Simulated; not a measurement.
Os II, 75 electrons, occupied as [Xe] 4f14 5d6 6s1 (the NIST ground configuration).

Method: Dirac Kohn-Sham, BLYP, spin-unpolarised, spherical densities, finite nucleus; open shells fill j = l - 1/2 first; Fermi nuclear charge, rms radius 5.4126 fm; computed with a radial shooting solver on a logarithmic mesh with Libxc functionals.

Energy parts (eV):
total: -470194.10
kinetic: 533470.62
electron-nucleus: -1177315.85
Hartree: 182946.68
exchange-correlation: -9295.54

Orbitals (lengths in bohr, moments of r in powers of bohr; <r^-3> diverges for s and p1/2):
[
 {"orbital": "1s1/2", "occ.": "2", "eigenvalue (eV)": "-73750.22", "<r^2>": "0.0004336", "<r^-3>": "-", "small-component weight": "8.26e-02"},
 {"orbital": "2s1/2", "occ.": "2", "eigenvalue (eV)": "-12842.04", "<r^2>": "0.006585", "<r^-3>": "-", "small-component weight": "1.88e-02"},
 {"orbital": "2p1/2", "occ.": "2", "eigenvalue (eV)": "-12299.03", "<r^2>": "0.004684", "<r^-3>": "-", "small-component weight": "1.89e-02"},
 {"orbital": "2p3/2", "occ.": "4", "eigenvalue (eV)": "-10767.42", "<r^2>": "0.005879", "<r^-3>": "17920", "small-component weight": "1.69e-02"},
 {"orbital": "3s1/2", "occ.": "2", "eigenvalue (eV)": "-2993.850", "<r^2>": "0.04291", "<r^-3>": "-", "small-component weight": "6.22e-03"},
 {"orbital": "3p1/2", "occ.": "2", "eigenvalue (eV)": "-2750.191", "<r^2>": "0.03926", "<r^-3>": "-", "small-component weight": "6.17e-03"},
 {"orbital": "3p3/2", "occ.": "4", "eigenvalue (eV)": "-2416.218", "<r^2>": "0.04577", "<r^-3>": "4098", "small-component weight": "5.61e-03"},
 {"orbital": "3d3/2", "occ.": "4", "eigenvalue (eV)": "-2006.777", "<r^2>": "0.03533", "<r^-3>": "711.6", "small-component weight": "5.50e-03"},
 {"orbital": "3d5/2", "occ.": "6", "eigenvalue (eV)": "-1934.424", "<r^2>": "0.03711", "<r^-3>": "599.3", "small-component weight": "5.34e-03"},
 {"orbital": "4s1/2", "occ.": "2", "eigenvalue (eV)": "-637.4098", "<r^2>": "0.2107", "<r^-3>": "-", "small-component weight": "2.07e-03"},
 {"orbital": "4p1/2", "occ.": "2", "eigenvalue (eV)": "-535.0496", "<r^2>": "0.2163", "<r^-3>": "-", "small-component weight": "1.98e-03"},
 {"orbital": "4p3/2", "occ.": "4", "eigenvalue (eV)": "-456.5588", "<r^2>": "0.2506", "<r^-3>": "964.3", "small-component weight": "1.77e-03"},
 {"orbital": "4d3/2", "occ.": "4", "eigenvalue (eV)": "-288.3162", "<r^2>": "0.2697", "<r^-3>": "148.1", "small-component weight": "1.57e-03"},
 {"orbital": "4d5/2", "occ.": "6", "eigenvalue (eV)": "-273.7790", "<r^2>": "0.2824", "<r^-3>": "122.0", "small-component weight": "1.51e-03"},
 {"orbital": "4f5/2", "occ.": "6", "eigenvalue (eV)": "-60.8592", "<r^2>": "0.3770", "<r^-3>": "23.60", "small-component weight": "1.12e-03"},
 {"orbital": "4f7/2", "occ.": "8", "eigenvalue (eV)": "-58.0539", "<r^2>": "0.3887", "<r^-3>": "22.46", "small-component weight": "1.10e-03"},
 {"orbital": "5s1/2", "occ.": "2", "eigenvalue (eV)": "-98.8912", "<r^2>": "1.140", "<r^-3>": "-", "small-component weight": "4.87e-04"},
 {"orbital": "5p1/2", "occ.": "2", "eigenvalue (eV)": "-67.3273", "<r^2>": "1.371", "<r^-3>": "-", "small-component weight": "4.08e-04"},
 {"orbital": "5p3/2", "occ.": "4", "eigenvalue (eV)": "-55.0899", "<r^2>": "1.637", "<r^-3>": "147.4", "small-component weight": "3.46e-04"},
 {"orbital": "5d3/2", "occ.": "4", "eigenvalue (eV)": "-14.4771", "<r^2>": "3.558", "<r^-3>": "11.40", "small-component weight": "1.71e-04"},
 {"orbital": "5d5/2", "occ.": "2", "eigenvalue (eV)": "-13.3997", "<r^2>": "3.859", "<r^-3>": "9.007", "small-component weight": "1.58e-04"},
 {"orbital": "6s1/2", "occ.": "1", "eigenvalue (eV)": "-13.0656", "<r^2>": "8.852", "<r^-3>": "-", "small-component weight": "6.42e-05"}
]

The highest occupied level is 6s1/2 at -13.066 eV. The electron density at the nucleus is 1.676e+06 e/bohr^3. Summed over all electrons, <r^2> = 53.13 bohr^2, which gives a Langevin (diamagnetic) susceptibility term of -42.1 x 10^-6 cm^3/mol. For comparison, the ionisation energy in NIST's Atomic Spectra Database is 17 eV (semi-empirical). In exact Kohn-Sham theory the highest level is minus the ionisation energy, but local and semilocal functionals leave it too shallow, through self-interaction and a potential that decays too fast; potentials with the right tail come closer.

Beside tabulated values, note that spin-unpolarised runs miss the spin-polarisation part of the exchange energy of open shells.

Cost: the calculation behind this took 0.17 s of wall time on one thread (processor not recorded).
